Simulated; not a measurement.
Values are calculated unless marked as measured or tabulated.
Bh5+, configuration [Rn] 5f(5/2: 5, 7/2: 8) 6d(3/2: 3, 5/2: 0) (not the ground configuration). Code: a radial shooting solver on a logarithmic mesh with Libxc functionals. Model: Dirac Kohn-Sham, PBE, spin-unpolarised, spherical densities, finite nucleus; Fermi nuclear charge, rms radius 5.97 fm (estimated from 0.836 A^(1/3) + 0.57 fm).

Unscreened Slater integrals over Kohn-Sham orbitals (cm^-1). Large and small components are both included. Empty in this configuration: 6d5/2.

F0(6d3/2,6d3/2): 117850
F2(6d3/2,6d3/2): 64245
F0(6d3/2,6p3/2): 129590
F2(6d3/2,6p3/2): 67898
G1(6d3/2,6p3/2): 81952
G3(6d3/2,6p3/2): 51829
F0(6d3/2,5f7/2): 143790
F2(6d3/2,5f7/2): 47772
G3(6d3/2,5f7/2): 17031
G5(6d3/2,5f7/2): 13507
F0(6d3/2,5f5/2): 144270
F2(6d3/2,5f5/2): 46767
G1(6d3/2,5f5/2): 18393
G3(6d3/2,5f5/2): 16016
F0(6d3/2,6d5/2): 115180
F2(6d3/2,6d5/2): 62708
G2(6d3/2,6d5/2): 62457
G4(6d3/2,6d5/2): 42452
F0(6p3/2,6p3/2): 147300
F2(6p3/2,6p3/2): 81206
F0(6p3/2,5f7/2): 172310
F2(6p3/2,5f7/2): 69608
G2(6p3/2,5f7/2): 34439
G4(6p3/2,5f7/2): 27279
F0(6p3/2,5f5/2): 173160
F2(6p3/2,5f5/2): 68567
G2(6p3/2,5f5/2): 32433
G4(6p3/2,5f5/2): 25942
F0(6p3/2,6d5/2): 125770
F2(6p3/2,6d5/2): 64487
G1(6p3/2,6d5/2): 74846
G3(6p3/2,6d5/2): 47466
F0(5f7/2,5f7/2): 240990
F2(5f7/2,5f7/2): 122260
F4(5f7/2,5f7/2): 81131
F6(5f7/2,5f7/2): 60118
F0(5f7/2,5f5/2): 243810
F2(5f7/2,5f5/2): 123640
F4(5f7/2,5f5/2): 82058
G2(5f7/2,5f5/2): 123330
G4(5f7/2,5f5/2): 81886
G6(5f7/2,5f5/2): 60694
F0(5f7/2,6d5/2): 138310
F2(5f7/2,6d5/2): 43830
F4(5f7/2,6d5/2): 22444
G1(5f7/2,6d5/2): 16534
G3(5f7/2,6d5/2): 14604
G5(5f7/2,6d5/2): 11702
F0(5f5/2,5f5/2): 246750
F2(5f5/2,5f5/2): 125180
F4(5f5/2,5f5/2): 83125
F0(5f5/2,6d5/2): 138750
F2(5f5/2,6d5/2): 42871
F4(5f5/2,6d5/2): 21676
G1(5f5/2,6d5/2): 15235
G3(5f5/2,6d5/2): 13723
G5(5f5/2,6d5/2): 11066
F0(6d5/2,6d5/2): 112740
F2(6d5/2,6d5/2): 61569
F4(6d5/2,6d5/2): 41839

The run behind this took 0.19 s (wall time) on one thread (processor not recorded).
